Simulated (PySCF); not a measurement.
Input for PySCF:
```python
from pyscf import gto, scf, dft

mol = gto.Mole()
mol.atom = '''
    F     0.01244044   -1.03918526   -0.82138004
    C    -0.00000000    0.00000000    0.00000000
    F    -0.17290567    1.13627641   -0.65856320
    F    -1.00801634   -0.07122209    0.85647908
    F     1.16848156   -0.02586906    0.62346417
'''
mol.basis = '6-31g**'
mol.charge = 1
mol.spin = 1
mol.verbose = 4
mol.build()

mf = dft.UKS(mol)
mf.xc = 'camb3lyp'
mf.kernel()
mf.analyze()
```

Problem. What <S^2> does CAMB3LYP/6-31G** (PySCF) give?

Solution. 0.755

Problem. Predict the total energy from CAMB3LYP/6-31G**.

Solution. -436.805548 Ha

Problem. Estimate the nuclear repulsion energy that CAMB3LYP/6-31G** returns for this input.

Solution. 205.2331 Eh

Problem. What HOMO energy does CAMB3LYP/6-31G** give?

Solution. -21.77 eV

Problem. Give the number of basis functions at the level CAMB3LYP/6-31G**.

Solution. 70

These values belong to the state on which the SCF converged, which isn't shown to be the lowest.
